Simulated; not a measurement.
Consider the formal exchange of groups at a Ge–Al bond: `[GeH3][Al]1[CH]=[CH]1` + `C=C(S)Cl` → `C=[C](S)[GeH3]` + `[Cl][Al]1[CH]=[CH]1`.

Isolated molecules relaxed with PBE0-D4/def2-TZVP; ΔE leaves out vibrations. CCSD(T)/CBS is the MP2 limit (def2-TZVPP, def2-QZVPP) plus CCSD(T) − MP2 in def2-TZVPP, frozen cores. Functionals use def2-TZVPP. B3LYP here is the variant with VWN-RPA as its local correlation; programs differ in this. For Ge outer-core shells are correlated without core-valence functions, which leaves a few kJ/mol of doubt a bond. Scalar relativity is left out up to krypton. Each species was taken in one conformer, which may not be the lowest.

| level | ΔE (kJ/mol) |
| --- | --- |
| r2SCAN-D4 | -156.6 |
| PBE0-D4 | -149.3 |
| ωB97M-V | -162.4 |
| r2SCAN | -156.0 |
| PBE0 | -147.5 |
| B3LYP | -153.5 |
| SCS-MP2/def2-QZVPP | -173.0 |
| MP2/CBS(def2) | -173.7 |

(1) What does CCSD(T)/CBS give? (An estimate is asked.)

Largest T1 diagnostic among the species: 0.013.

Answers

(1) Computed: -166.5 kJ/mol. The listed levels differ from it by 9.9, 17.2, 4.1, 10.5, 19.0, 13.0, -6.5, -7.2 kJ/mol.

The D4 term adds −3.2 kJ/mol with B3LYP and −1.8 kJ/mol with PBE0; it sums over pairs of atoms, weighted by their polarisabilities, and B3LYP, whose exchange is more repulsive, gets the larger term. In def2-TZVPP, CCSD(T) changes the Hartree–Fock value by +14.8 kJ/mol (the triples alone add +2.8 kJ/mol) and MP2 changes it by +7.6 kJ/mol.

CCSD(T)/CBS has its own doubt, a few kJ/mol and more with outer-core shells, so smaller differences from it don't rank the levels.

Wall times of runs on species here (6 to 10 atoms): PBE0-D4/def2-TZVPP single point (4 runs), 2.2 to 5 s each on 2 to 4 threads; B97M-V/def2-TZVPP single point (3 runs), 7.5 to 18 s each on 2 threads; PBE0-D4/def2-TZVP relaxation (4 runs), 18 to 36 s each on 2 to 4 threads; CCSD(T)/def2-TZVPP single point (4 runs), 26 s to 2.7 min each on 2 to 4 threads. They ran on Arm Neoverse V1 or Arm Neoverse V2. The hosts were shared with other jobs. The program was a development build.
